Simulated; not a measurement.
The numbers below are computed, except where a source is named.
Q: Species: the protactinium ion Pa3+. Configuration: [Rn] 5f1 6d1 (not the ground configuration). Code: a radial shooting solver on a logarithmic mesh with Libxc functionals. Model: scalar-relativistic Kohn-Sham, r2SCAN, spin-polarised, spherical densities, finite nucleus; open shells are filled with parallel spins first (spin-orbit coupling, left out, can overturn this in heavy ions); meta-GGA in the generalised Kohn-Sham scheme; Fermi nuclear charge, rms radius 5.6995 fm. Some entries of the table are withheld. Estimate them.

orbital,occ.,eigenvalue (eV),<r> (bohr)
1s down,1,-113044.4,0.01388
1s up,1,-113044.4,0.01388
2s up,1,-21107.17,0.05826
2s down,1,-21107.14,0.05826
2p up,3,-17612.58,0.05413
2p down,3,-17612.55,0.05413
3s up,1,-5343.998,0.1502
3s down,1,-5343.870,0.1502
3p up,3,-4367.445,0.1542
3p down,3,-4367.310,0.1542
3d up,5,-3501.465,0.1403
3d down,5,-3501.350,0.1403
4s up,1,-1380.553,0.3258
4s down,1,-1380.472,0.3258
4p up,3,-1060.174,0.3502
4p down,3,-1060.117,0.3502
4d up,5,-730.3867,0.3640
4d down,5,-730.3158,0.3640
4f up,7,-379.6629,0.3623
4f down,7,-379.5328,0.3623
5s up,1,-326.3639,0.6838
5s down,1,-325.9057,0.6833
5p up,3,-228.2256,0.7679
5p down,3,-227.6084,0.7673
5d up,5,-122.1248,0.9037
5d down,5,-121.3377,0.9028
6s up,1,-72.2975,(1)
6s down,1,-71.3730,(2)
6p up,3,-47.7864,(3)
6p down,3,-46.6680,(4)
5f up,1,(5),1.425
5f down,0,(6),1.405
6d up,1,-23.4981,2.493
6d down,0,-21.7138,2.462

A: 
(1) 6s up <r> (bohr): 1.497
(2) 6s down <r> (bohr): 1.495
(3) 6p up <r> (bohr): 1.797
(4) 6p down <r> (bohr): 1.788
(5) 5f up eigenvalue (eV): -27.6118
(6) 5f down eigenvalue (eV): -26.4143

Cost: the run behind this needed 0.5 s (wall time) on one thread (processor not recorded).
